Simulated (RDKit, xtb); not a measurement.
Species: C$_{5}$H$_{10}$Se (charge 0, singlet). SMILES: [SeH]C1CCCC1

Atoms: Se1, C2, C3, C4, C5, C6, H7, H8, H9, H10, H11, H12, H13, H14, H15, H16. Bonds: Se1-C2, Se1-H7, C2-C3, C2-C6, C2-H8, C3-C4, C3-H9, C3-H10, C4-C5, C4-H11, C4-H12, C5-C6, C5-H13, C5-H14, C6-H15, C6-H16.

Optimised bond lengths (Å) and angles (degrees) at several levels: UFF with RDKit; GFN1-xTB with xtb; GFN2-xTB with xtb.

```csv
coordinate,UFF,GFN1-xTB,GFN2-xTB
Se1-C2,[?],1.952,1.986
Se1-H7,[?],1.451,1.446
C2-C3,[?],1.527,1.521
C2-C6,[?],1.527,1.523
C2-H8,[?],1.093,1.093
C3-C4,[?],1.535,1.530
C3-H9,[?],1.094,1.092
C4-C5,[?],1.542,1.542
C2-Se1-H7,[?],95.3,94.6
Se1-C2-C3,[?],114.6,113.8
Se1-C2-C6,[?],109.5,111.2
Se1-C2-H8,[?],109.7,106.5
C3-C2-C6,[?],103.8,103.4
```

Fill in the missing entries.


- Se1-C2, UFF: 1.953
- Se1-H7, UFF: 1.537
- C2-C3, UFF: 1.519
- C2-C6, UFF: 1.519
- C2-H8, UFF: 1.113
- C3-C4, UFF: 1.524
- C3-H9, UFF: 1.113
- C4-C5, UFF: 1.529
- C2-Se1-H7, UFF: 91.0
- Se1-C2-C3, UFF: 112.0
- Se1-C2-C6, UFF: 111.8
- Se1-C2-H8, UFF: 109.2
- C3-C2-C6, UFF: 104.9
